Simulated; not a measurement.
Reactions of AuHO, SMILES `[OH][Au]`.

Isolated molecules relaxed with PBE0-D4/def2-TZVP; ΔE leaves out vibrations. CCSD(T)/CBS adds triple-zeta CCSD(T) − MP2 to the extrapolated MP2 energy (def2 sets, frozen cores). This one scheme is used for every species. DFT in def2-TZVPP. Elements past krypton have def2 core potentials. For Au, Sc outer-core shells are correlated without core-valence functions, which leaves a few kJ/mol of doubt a bond. Scalar relativity is left out up to krypton. Each species was taken in one conformer, which may not be the lowest.

| reaction | ωB97X-V (eV) | r2SCAN-D4 (eV) | CCSD/CBS(def2) (eV) | B2PLYP (eV) | CCSD(T)/CBS(def2) (eV) |
| --- | --- | --- | --- | --- | --- |
| `[OH][Au]` + CH₃SH → `C[S][Au]` + H₂O | -1.40 | -1.53 | -1.60 | -1.50 | -1.61 |
| `[OH][Au]` + `[OH][Sc]([F])[Cl]` → `[F][Au]` + `[OH][Sc]([OH])[Cl]` | 0.51 | 0.67 | 0.54 | 0.64 | 0.59 |
| `[OH][Au]` + `COB(N)F` → `C[O][Au]` + `NB(O)F` | 0.13 | 0.02 | 0.12 | 0.07 | 0.10 |
| `[OH][Au]` + `CSB(O)F` → `C[S][Au]` + `OB(O)F` | -2.06 | -2.17 | -2.27 | -2.21 | -2.24 |
| `[OH][Au]` + `CN(C)[Si]Cl` → `C[N](C)[Au]` + `O[Si]Cl` | -0.44 | -0.65 | -0.60 | -0.65 | -0.64 |
| `[OH][Au]` + `FC[SiH](S)Cl` → `[SH][Au]` + `O[SiH](Cl)CF` | -1.96 | -1.98 | -2.11 | -2.05 | -2.06 |

Largest T1 diagnostic: 0.033, for `C[O][Au]`, so its coupled-cluster energy is less sure.

Wall-clock times of runs on species here (2 to 11 atoms): PBE0-D4/def2-TZVPP single point (18 runs), 0.2 to 4.3 s each; PBE0-D4/def2-TZVP vibrational analysis (15 runs), 0.8 s to 3.1 min each. They ran on 2 to 4 threads of various AMD EPYC, Arm Neoverse and Intel Xeon processors (where recorded). Some hosts were shared with other jobs. The program was a development build.
